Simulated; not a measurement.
Effect of the nuclear size on neutral bohrium, [Rn] 5f14 6d5 7s2. Method: Dirac Kohn-Sham, LDA (Slater exchange, Perdew-Wang correlation), spin-unpolarised, spherical densities, finite nucleus; open shells fill j = l - 1/2 first; Fermi nuclear charge, rms radius 5.97 fm; computed with a radial shooting solver on a logarithmic mesh with Libxc functionals. The rms radius is varied about that value; shifts are against it.

rms radius (fm)  total energy shift (eV)  density at nucleus (e/bohr^3)  1s1/2 shift (meV)  2s1/2 shift (meV)  6s1/2 shift (meV)  6p1/2 shift (meV)  7s1/2 shift (meV)  6d5/2 shift (meV)  7p1/2 (empty) shift (meV)
5.2804                              -351                      2.472e+07            -128000             -25700               -109              -8.49              -9.20               4.51                       1.10
5.7822                             -97.5                      2.294e+07             -35600              -7140              -30.2              -2.37              -2.56               1.25                      0.305
5.9733                                 0                      2.234e+07              0.000              0.000              0.000              0.000              0.000              0.000                      0.000
6.2242                               129                       2.16e+07              47100               9430               39.9               3.14               3.38              -1.66                     -0.403
6.6065                               327                      2.056e+07             120000              23900                101               8.00               8.56              -4.21                      -1.02

Slopes of the eigenvalues against <r^2> in GHz/fm^2, as finite differences over the two radii next to the reference (eigenvalue slopes, not the field-shift constants of lines): 1s1/2 3770000, 2s1/2 755000, 6s1/2 3190, 6p1/2 251, 7s1/2 270, 6d5/2 -133, 7p1/2 (empty) -32.3.

Timing: 5 timed runs behind this took 0.25 to 0.26 s of wall time each (median 0.25 s), on one thread (processor not recorded).
